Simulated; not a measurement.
Two isomers of CH7FOSi2: A = `CO[SiH2][SiH2]F`, B = `O[SiH](F)C[SiH3]`.

Isolated molecules relaxed with PBE0-D4/def2-TZVP; ΔE leaves out vibrations. CCSD(T)/CBS is the MP2 limit (def2-TZVPP, def2-QZVPP) plus CCSD(T) − MP2 in def2-TZVPP, frozen cores. Functionals use def2-TZVPP. B3LYP here is the variant with VWN-RPA as its local correlation; programs differ in this. One conformer a species, not always the lowest.

Q: Which is lower in electronic energy at CCSD(T)/CBS, and by how much? (Estimate.)

A: the program gave: B, by 155.2 kJ/mol.

Q: Give E(B) − E(A) in kJ/mol with ωB97M-V, r2SCAN-D4, MP2/def2-TZVPP, B3LYP, CCSD(T)/def2-TZVPP, PBE-D4, B2PLYP. (Estimate.)

A: Computed: ωB97M-V -157.8, r2SCAN-D4 -151.2, MP2/def2-TZVPP -165.8, B3LYP -137.9, CCSD(T)/def2-TZVPP -153.6, PBE-D4 -136.9, B2PLYP -147.9. None reverses the order clearly.

Largest T1 diagnostic: 0.012.

In def2-TZVPP, CCSD(T) changes the Hartree–Fock value by −12.4 kJ/mol (the triples alone add −0.9 kJ/mol) and MP2 changes it by −24.6 kJ/mol. From PBE to PBE0 (25 % exact exchange), in def2-TZVPP and without D4, E(B) − E(A) moves by −7.9 kJ/mol.

Wall times of runs on species here (12 atoms): PBE-D4/def2-TZVPP single point (2 runs), 1.8 to 4.1 s each; CCSD(T)/def2-TZVPP single point (2 runs), 76 s to 4.8 min each. They ran on 4 threads of Arm Neoverse V1 or Intel Xeon 6975P-C. The hosts were shared with other jobs. The program was a development build.
